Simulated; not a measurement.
The numbers below are computed, except where a source is named.
Neutral moscovium, configuration [Rn] 5f14 6d10 7s2 7p3 (a chosen configuration; the ground configuration is not known).

Level of theory: scalar-relativistic Kohn-Sham, PBE, spin-polarised, spherical densities, finite nucleus; open shells are filled with parallel spins first (spin-orbit coupling, left out, can overturn this in heavy ions); Fermi nuclear charge, rms radius 6.1 fm (estimated from 0.836 A^(1/3) + 0.57 fm) (a radial shooting solver on a logarithmic mesh with Libxc functionals).

Energy parts (eV):
total: -1372177.14
kinetic: 1862099.29
electron-nucleus: -3697846.40
Hartree: 483125.29
exchange-correlation: -19555.31

Orbitals (lengths in bohr, moments of r in powers of bohr; r(max) is where P^2 peaks; r(90%) holds 90 % of the orbital's charge):
orbital	occ.	eigenvalue (eV)	r(90%)	r(max)	<r^4>
1s up	1	-206853.2	0.0179	0.004877	5.218e-08
1s down	1	-206853.2	0.0179	0.004877	5.218e-08
2s up	1	-42694.21	0.0621	0.03246	6.221e-06
2s down	1	-42694.20	0.0621	0.03246	6.221e-06
2p up	3	-31418.98	0.0662	0.03070	8.049e-06
2p down	3	-31418.96	0.0662	0.03070	8.049e-06
3s up	1	-11523.51	0.152	0.09458	0.0002233
3s down	1	-11523.50	0.152	0.09459	0.0002233
3p up	3	-8527.685	0.170	0.1042	0.0003484
3p down	3	-8527.673	0.170	0.1042	0.0003484
3d up	5	-6811.525	0.162	0.08664	0.0002846
3d down	5	-6811.515	0.162	0.08664	0.0002846
4s up	1	-3341.239	0.313	0.2100	0.004149
4s down	1	-3341.223	0.313	0.2100	0.004149
4p up	3	-2373.282	0.357	0.2376	0.007015
4p down	3	-2373.266	0.357	0.2376	0.007015
4d up	5	-1721.240	0.377	0.2407	0.008562
4d down	5	-1721.223	0.377	0.2407	0.008562
4f up	7	-1129.885	0.368	0.2023	0.007643
4f down	7	-1129.869	0.368	0.2023	0.007643
5s up	1	-893.9177	0.603	0.4171	0.05871
5s down	1	-893.8876	0.603	0.4171	0.05871
5p up	3	-569.6080	0.707	0.4818	0.1105
5p down	3	-569.5809	0.707	0.4819	0.1104
5d up	5	-329.5875	0.808	0.5290	0.1858
5d down	5	-329.5525	0.808	0.5289	0.1858
6s up	1	-176.2358	1.21	0.8168	0.9481
6s down	1	-176.1550	1.21	0.8168	0.9482
5f up	7	-111.7421	0.980	0.5767	0.4014
5f down	7	-111.6931	0.980	0.5767	0.4012
6p up	3	-85.6751	1.53	0.9940	2.410
6p down	3	-85.6076	1.53	0.9942	2.395
6d up	5	-21.6677	2.19	1.254	10.22
6d down	5	-21.3212	2.15	1.251	9.543
7s up	1	-18.7578	2.99	1.817	34.87
7s down	1	-17.6558	2.94	1.796	32.69
7p up	3	-4.7905	4.84	2.662	241.6
7p down	0	-3.0785	4.89	2.635	257.0

The highest occupied level is 7p up at -4.790 eV. Summed over all electrons, <r^2> = 94.79 bohr^2, which gives a Langevin (diamagnetic) susceptibility term of -75.1 x 10^-6 cm^3/mol. The density falls to 0.001 e/bohr^3 at r = 4.88 bohr.

The run behind this took 0.37 s on one thread (processor not recorded).
